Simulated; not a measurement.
Results of a calculation; reference values are marked as such.
The protactinium ion Pa1.5+, configuration [Rn] 5f(up 1, down 1) 6d(up 0.75, down 0.75) (fractional occupations, a model configuration).

Code: a radial shooting solver on a logarithmic mesh with Libxc functionals. Model: scalar-relativistic Kohn-Sham, r2SCAN, spin-polarised, spherical densities, finite nucleus; meta-GGA in the generalised Kohn-Sham scheme; Fermi nuclear charge, rms radius 5.6995 fm.

Energy parts (Ry):
| part | energy |
|---|---|
| total | -54386.6974 |
| kinetic | 63602.8858 |
| electron-nucleus | -137296.3527 |
| Hartree | 20232.2886 |
| exchange-correlation | -925.5191 |

Orbitals (lengths in bohr, moments of r in powers of bohr; r(max) is where P^2 peaks):
| orbital | occ. | eigenvalue (Ry) | <r^4> | r(max) |
|---|---|---|---|---|
| 1s | 2 | -8307.258 | 2.079e-07 | 0.008288 |
| 2s | 2 | -1549.973 | 0.00002861 | 0.04911 |
| 2p | 6 | -1293.127 | 0.00002577 | 0.04184 |
| 3s | 2 | -391.3765 | 0.001008 | 0.1388 |
| 3p | 6 | -319.6010 | 0.001194 | 0.1413 |
| 3d | 10 | -255.9537 | 0.0009232 | 0.1156 |
| 4s | 2 | -100.0753 | 0.02050 | 0.3096 |
| 4p | 6 | -76.52986 | 0.02829 | 0.3301 |
| 4d | 10 | -52.29063 | 0.03588 | 0.3335 |
| 4f | 14 | -26.50871 | 0.04265 | 0.2915 |
| 5s | 2 | -22.59178 | 0.3832 | 0.6475 |
| 5p | 6 | -15.38430 | 0.6289 | 0.7179 |
| 5d | 10 | -7.60269 | 1.332 | 0.8142 |
| 5f | 2 | -0.76948 | 23.02 | 1.110 |
| 6s | 2 | -4.05857 | 9.590 | 1.391 |
| 6p | 6 | -2.33093 | 22.38 | 1.656 |
| 6d | 1.5 | -0.74164 | 163.6 | 2.360 |

The highest occupied level is 6d at -10.091 eV. Summed over all electrons, <r^2> = 69.11 bohr^2, which gives a Langevin (diamagnetic) susceptibility term of -54.7 x 10^-6 cm^3/mol. The electron density at the nucleus is 6.295e+06 e/bohr^3 (large components only).

Time and hardware: the run behind this took 0.32 s of wall time on one thread (processor not recorded).
